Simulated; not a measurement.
Reactions of CH7AlGeS (`[AlH2][CH](S)[GeH3]`).

Calculated with an electronic-structure code (gas phase, PBE0-D4/def2-TZVP geometries, no zero-point term in ΔE). CCSD(T)/CBS is the MP2 limit (def2-TZVPP, def2-QZVPP) plus CCSD(T) − MP2 in def2-TZVPP, frozen cores. This one scheme is used for every species, atoms too. Double bonds are as drawn, so ΔE can hold a change between cis and trans. Functionals use def2-TZVPP. Open shells (•) are unrestricted, without spin–orbit coupling. Spin–orbit coupling would lower the free atoms: a little for Al, C, S; clearly for Ge. Bonds to Ge, Se are less sure, by a few kJ/mol each and by 10 to 20 or more in all where they break to atoms, as the def2 sets lack core-valence functions. Scalar relativity is left out up to krypton. One conformer a species, not always the lowest. Close contacts that the SMILES don't draw, and that count in the energies: S···Al 2.50 Å in `[AlH2][CH](S)O[SiH3]`.

| reaction | PBE-D4 (kJ/mol) | CCSD(T)/CBS(def2) (kJ/mol) |
| --- | --- | --- |
| `[AlH2][CH](S)[GeH3]` + H₂ → `[AlH2][CH2][GeH3]` + H₂S | -70 | -74 |
| `[AlH2][CH](S)[GeH3]` → Al• + C• + Ge• + 7 H• + S• | 3157 | 3179 |
| `[AlH2][CH](S)[GeH3]` + `C/C=C/N` → `C/C=C\[NH][AlH2]` + `S[CH2][GeH3]` | -90 | -95 |
| `[AlH2][CH](S)[GeH3]` + H–F → `[F][AlH2]` + `S[CH2][GeH3]` | -170 | -176 |
| `[AlH2][CH](S)[GeH3]` + `[CH3][GeH3]` → `[AlH2][CH2][GeH3]` + `S[CH2][GeH3]` | 4 | 3 |
| `[AlH2][CH](S)[GeH3]` + silanol → `[AlH2][CH](S)O[SiH3]` + GeH₄ | 45 | 71 |
| `[AlH2][CH](S)[GeH3]` → `[CH3][AlH][S][GeH3]` | -235 | -234 |
| `[AlH2][CH](S)[GeH3]` + `B[Se]C` → `C[Se][BH][AlH2]` + `S[CH2][GeH3]` | 20 | 29 |
| `[AlH2][CH](S)[GeH3]` + `C#CC#C` → `C#CC#[C][AlH2]` + `S[CH2][GeH3]` | -58 | -58 |
| `[AlH2][CH](S)[GeH3]` + H₂ → `S[CH2][GeH3]` + `[AlH3]` | -1 | -3 |

Largest T1 diagnostic: 0.018, for Al•.

Wall-clock times of runs on species here (2 to 13 atoms): PBE-D4/def2-TZVPP single point (19 runs), 0.1 to 4.2 s each; PBE0-D4/def2-TZVP vibrational analysis (16 runs), 0.15 s to 3.7 min each. They ran on 2 to 4 threads of various AMD EPYC, Arm Neoverse and Intel Xeon processors (where recorded). Some hosts were shared, so the times are rough. The program was a development build.
